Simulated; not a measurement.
Reactions of C2H5ClSi, SMILES `CC[Si]Cl`.

Gas-phase electronic energies from the program, PBE0-D4/def2-TZVP geometries. CCSD(T)/CBS is the MP2 limit (def2-TZVPP, def2-QZVPP) plus CCSD(T) − MP2 in def2-TZVPP, frozen cores. This one scheme is used for every species. DFT in def2-TZVPP. B3LYP here is the variant with VWN-RPA as its local correlation; programs differ in this. For Ga outer-core shells are correlated without core-valence functions, which leaves a few kJ/mol of doubt a bond. Scalar relativity is left out up to krypton. One conformer a species, not always the lowest.

| reaction | B3LYP-D4 (kJ/mol) | CCSD/CBS(def2) (kJ/mol) | HF/CBS(def2) (kJ/mol) |
| --- | --- | --- | --- |
| `CC[Si]Cl` + `O[CH2][GaH2]` → `CO[CH2][GaH2]` + `C[Si]Cl` | 19 | 24 | 12 |
| `CC[Si]Cl` + `CN(C)[SiH]` → `CN(C)[Si]Cl` + `CC[SiH]` | 6 | 5 | 2 |
| `CC[Si]Cl` + `[OH][Ga]([OH])[SH]` → `C[O][Ga]([OH])[SH]` + `C[Si]Cl` | 42 | 49 | 35 |
| `CC[Si]Cl` + `C=CS` → `C=CSCC` + `[SiH]Cl` | 37 | 37 | 36 |
| `CC[Si]Cl` + `CC(C)(C)O` → `CC(C)(C)O[Si]Cl` + `CC` | -176 | -163 | -172 |
| `CC[Si]Cl` + `OC(O)=CF` → `CC[Si]F` + `OC(O)=CCl` | -66 | -73 | -69 |
| `CC[Si]Cl` + `B[SiH2]O` → `B[SiH2]OCC` + `[SiH]Cl` | 77 | 81 | 61 |
| `CC[Si]Cl` + H₂S → `CC[Si]S` + HCl | 26 | 27 | 35 |

Give the CCSD(T)/CBS values in the same order. (An estimate is asked.)

The calculation gave: 25, 5, 50, 36, -164, -73, 84, 24 kJ/mol.

Largest T1 diagnostic: 0.015, for `CN(C)[SiH]`.

Wall-clock times of runs on species here (2 to 16 atoms): PBE0-D4/def2-TZVPP single point (23 runs), 0.2 to 6.5 s each on 2 to 4 threads, plus one NVIDIA H100 GPU for 2 of the runs; PBE0-D4/def2-TZVP vibrational analysis (19 runs), 1.5 s to 6.8 min each on 2 to 4 threads, plus one NVIDIA H100 GPU for one of the runs. They ran on various AMD EPYC, Arm Neoverse and Intel Xeon processors (where recorded). Some hosts and some GPUs were shared, and the program was a development build.
